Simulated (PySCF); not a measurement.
**Ra⁷⁴⁺: ionisation energy**

Ra⁷⁴⁺ [Ne] 3s2 3p2 (3P) → Ra⁷⁵⁺ [Ne] 3s2 3p1 (2P), as a difference of total energies. Computed with PySCF 2.14 in an uncontracted even-tempered set (16 s from 25 bohr⁻², ratio 2.5; 10 p from 32 bohr⁻², ratio 2.5; 4 d from 120 bohr⁻², ratio 2.7; 4 f from 180 bohr⁻², ratio 2.7), with no relativity, point nucleus. Correlated levels: outer shells: 1s2 frozen; virtual orbitals above 40 to 60 times the deepest correlated orbital energy dropped. The calculations carry no spin-orbit coupling.

```
                method  ionisation energy (eV)
                   UHF                  9133.4
                   LDA                  9134.9
                   PBE                  9136.3
                  PBE0                  9135.9
                r2SCAN                  9136.1
                 B3LYP                  9136.9
                B2PLYP                  9135.5
    MP2 (outer shells)                  9133.2
SCS-MP2 (outer shells)                  9132.8
```

Spin-orbit coupling is strong in these open shells (close to jj coupling). The scalar numbers leave it out and a first-order estimate fails, so it can dominate the gap to the real levels.

The gap to the reference is mostly relativistic.

For comparison: 10190 ± 90 eV (theoretical estimate listed by NIST; NIST Atomic Spectra Database, ionization energies).
